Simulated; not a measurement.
A set of 12 reactions (hydrogenolysis), with CCSD(T)/CBS values in kJ/mol:

```tsv
reaction	ΔE
`CB(N)Cl` + H₂ → `CBN` + HCl	72.6
`BNC(=N)F` + H₂ → `N=CF` + `BN`	-42.4
`[CH3][Al]([OH])[CH2]Cl` + H₂ → `[CH3][AlH][OH]` + `CCl`	-16.2
`CO[SiH](C)[GeH3]` + H₂ → `CO[SiH2]C` + GeH₄	-3.8
`[F][GeH]([F])[Cl]` + H₂ → `[F][GeH2][F]` + HCl	54.0
`NB(S)Br` + H₂ → `NBS` + HBr	52.9
`CN(C)[Si]F` + H₂ → `F[SiH]` + `CNC`	133.9
`O[SiH2][SiH2]O[SiH3]` + H₂ → `O[SiH2][SiH3]` + `O[SiH3]`	77.8
`CCCCCl` + H₂ → `CCl` + `CCC`	-48.3
`CC[Se]C=N` + H₂ → `C[Se]C=N` + CH₄	-58.0
`F[C@@H]1[C@@H](F)C(F)(F)[C@H]1F` + H₂ → `F[C@@H]1C[C@@H](F)C1(F)F` + H–F	-110.4
`COC(N)N` + H₂ → `NCN` + CH₃OH	-40.8
```

Calculated with an electronic-structure code (gas phase, PBE0-D4/def2-TZVP geometries, no zero-point term in ΔE). CBS: MP2 limit from def2 TZ/QZ plus the TZ coupled-cluster correction, frozen cores. This one scheme is used for every species. Functionals use def2-TZVPP. B3LYP here is the variant with VWN-RPA as its local correlation; programs differ in this. For Br, Ge, Se outer-core shells are correlated without core-valence functions, which leaves a few kJ/mol of doubt a bond. Scalar relativity is left out up to krypton. Each species was taken in one conformer, which may not be the lowest. Close contacts that the SMILES don't draw, and that count in the energies: Cl···Al 2.60 Å in `[CH3][Al]([OH])[CH2]Cl`.

(1) Give the mean, mean absolute and largest difference (level minus CCSD(T)/CBS, kJ/mol) for: PBE-D4, r2SCAN-D4, PBE0-D4, B3LYP-D4, ωB97X-V, B2PLYP, PBE0, HF/def2-TZVPP, MP2/def2-TZVPP, SCS-MP2/def2-TZVPP, CCSD(T)/def2-TZVPP, MP2/def2-QZVPP, SCS-MP2/def2-QZVPP, CCSD/CBS(def2). (An estimate is asked.)

The largest T1 diagnostic in the set is 0.015, for `F[SiH]` (customary mark 0.02).

CCSD(T)/CBS is a level of theory with its own doubt, and the functionals carry their triple-zeta basis error, so these figures describe this set and don't rank the functionals.

Answers

(1) Computed: 
```
             level   mean  mean absolute  largest
            PBE-D4    3.9            5.5     16.9
         r2SCAN-D4    5.8            6.4     17.0
           PBE0-D4    0.4            3.5     10.5
          B3LYP-D4    0.7            3.8     14.4
           ωB97X-V   -0.3            5.1     16.5
            B2PLYP   -4.3            5.7     -9.8
              PBE0   -5.2            7.1    -17.2
     HF/def2-TZVPP  -19.1           20.3    -36.6
    MP2/def2-TZVPP    4.2            4.6     10.6
SCS-MP2/def2-TZVPP   -1.2            2.1     -9.2
CCSD(T)/def2-TZVPP   -1.3            2.6      4.6
    MP2/def2-QZVPP    4.8            5.5     12.3
SCS-MP2/def2-QZVPP   -0.8            2.2     -7.8
    CCSD/CBS(def2)   -4.8            4.8     -8.2
```

Wall-clock times of runs on species here (2 to 15 atoms): PBE-D4/def2-TZVPP single point (35 runs), 0.1 to 8.1 s each on 2 to 8 threads, plus one NVIDIA H100 GPU for one of the runs; r2SCAN-D4/def2-TZVPP single point (35 runs), 0.2 to 7.5 s each on 2 to 8 threads, plus one NVIDIA H100 GPU for one of the runs; CCSD(T)/def2-QZVPP single point (13 runs), 0.15 s to 5.7 min each on 2 threads, plus one NVIDIA H100 GPU for 2 of the runs; PBE0-D4/def2-TZVP vibrational analysis (31 runs), 0.15 s to 4 min each on 2 to 8 threads, plus one NVIDIA H100 GPU for one of the runs. They ran on various AMD EPYC, Arm Neoverse and Intel Xeon processors (where recorded). Some hosts and some GPUs were shared with other jobs. The program was a development build.
